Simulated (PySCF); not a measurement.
Molecule: SMILES C=CC#CCC(F)(F)F, C6H5F3.

Cartesian coordinates in Å; atom numbers follow the order of the lines, from 1:
```xyz
14

C     3.050    0.233    0.518
C     2.338   -0.583   -0.250
C     0.933   -0.525   -0.350
C    -0.264   -0.511   -0.465
C    -1.709   -0.458   -0.572
C    -2.275    0.649    0.304
F    -1.819    1.862   -0.036
F    -3.616    0.707    0.211
F    -1.992    0.478    1.602
H     2.582    0.996    1.117
H     4.123    0.159    0.570
H     2.810   -1.350   -0.851
H    -2.153   -1.403   -0.247
H    -2.009   -0.255   -1.604
```

Frames of a GFN2-xTB Langevin trajectory at 600 K; GIAO PBE0/pcSseg-1 shieldings in PySCF 2.14, gas phase, non-relativistic; equivalent atoms averaged within each frame.

δ = σ(ref) − σ, references computed at the same level: TMS for ¹³C (186.93 ppm) and ¹H (31.72 ppm); ¹⁹F (170.95 ppm) against CFCl3. The references are static minima.

**Question.** How do the shifts (ppm) fluctuate along the trajectory?

**Answer.** 
```tsv
time (fs)	C1	C6	C2	C3	C4	C5	F7/F8/F9	H12	H10	H11
250	137.9	137.2	126.7	97.3	88.8	35.5	-64.1	7.00	6.83	5.55
425	136.7	143.9	124.8	106.7	84.1	37.2	-50.7	6.59	6.59	5.01
625	139.6	138.2	126.1	95.5	84.3	32.9	-58.6	5.23	6.00	6.66
800	149.5	130.1	134.0	91.9	96.4	31.8	-86.5	6.89	6.74	7.31
1000	137.8	136.8	133.1	92.3	91.1	43.8	-66.3	7.03	5.51	6.47
mean of frames	140.3	137.2	128.9	96.7	89.0	36.2	-65.2	6.55	6.33	6.20
standard deviation	5.3	4.9	4.3	6.0	5.1	4.7	13.3	0.76	0.56	0.91
```

5 frames give an uncertainty of the mean of about the standard deviation over 2.2 at best, since frames this close in time may not be independent; classical motion lacks zero-point vibration, and the reference would need the same averaging.

Cost: 5 timed runs behind this (PBE0/pcSseg-1 NMR shielding; inputs of 14 atoms) took 19 to 20 s of wall time each (median 19 s), on one thread of Arm Neoverse V2. The hosts were shared with other jobs.
